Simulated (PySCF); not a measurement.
Compound: CH₆FNSi.
Bonds: C1–N2, N2–Si3, Si3–F4. Hydrogens: H5, H6, H7 on C1; H8 on N2; H9, H10 on Si3.

A GFN2-xTB structure was refined with PySCF, PBE0-D3(BJ)/def2-SVP geometry optimisation, gas phase. Its GFN2-xTB values:

| coordinate | GFN2-xTB |
| --- | --- |
| C1–N2 | 1.439 Å |
| C1–H5 | 1.095 Å |
| N2–Si3 | 1.704 Å |
| N2–H8 | 1.007 Å |
| Si3–F4 | 1.609 Å |
| Si3–H9 | 1.459 Å |
| C1–N2–H8 | 113.3° |
| N2–C1–H5 | 111.5° |
| N2–C1–H6 | 109.2° |
| N2–Si3–F4 | 102.9° |
| Si3–N2–H8 | 119.8° |
| F4–Si3–H9 | 105.8° |
| H5–C1–H6 | 108.3° |
| H9–Si3–H10 | 113.4° |
| C1–N2–Si3–F4 | -179° |

How do these coordinates change at the PBE0-D3(BJ)/def2-SVP level?

| coordinate | PBE0-D3(BJ)/def2-SVP (Å or °) | change |
| --- | --- | --- |
| Si3–H9 | 1.494 | +0.035 |
| Si3–F4 | 1.625 | +0.016 |
| C1–H5 | 1.105 | +0.010 |
| N2–Si3 | 1.712 | +0.008 |
| N2–H8 | 1.013 | +0.006 |
| C1–N2 | 1.441 | +0.002 |
| H9–Si3–H10 | 108.4 | -5.0 |
| N2–Si3–F4 | 105.5 | +2.6 |
| C1–N2–H8 | 115.8 | +2.5 |
| Si3–N2–H8 | 117.9 | -1.9 |
| H5–C1–H6 | 106.5 | -1.8 |
| F4–Si3–H9 | 107.6 | +1.8 |
| N2–C1–H5 | 113.0 | +1.5 |
| N2–C1–H6 | 110.2 | +1.0 |
| C1–N2–Si3–F4 | 180 | -1 |

The energy falls by 1.9 kcal/mol over 5 energy and gradient evaluations, the largest force component goes from 0.0138 to 1.6e-04 Eh/bohr, and the atoms move by 0.043 Å rms after alignment. Among the bonds, Si3–H9 and Si3–H10 change most and about equally (+0.034 to +0.035 Å). Bonds longer at the end by more than 0.005 Å: 8 of 9; shorter: 0. Rotational constants go from 18077, 3132, 2806 to 18306, 3046, 2741 MHz.

The run used 90 basis functions and 30 SCF cycles in all. Time: 11 s. Hardware: an Arm Neoverse V2 with one thread (shared host).

PBE0-D3(BJ)/def2-SVP frequencies: not computed here. The numbers are those of one conformer.

The values belong to the conformer `[CH3:1][NH:2][SiH2:3][F:4]`: C1–N2–Si3–F4 180°.
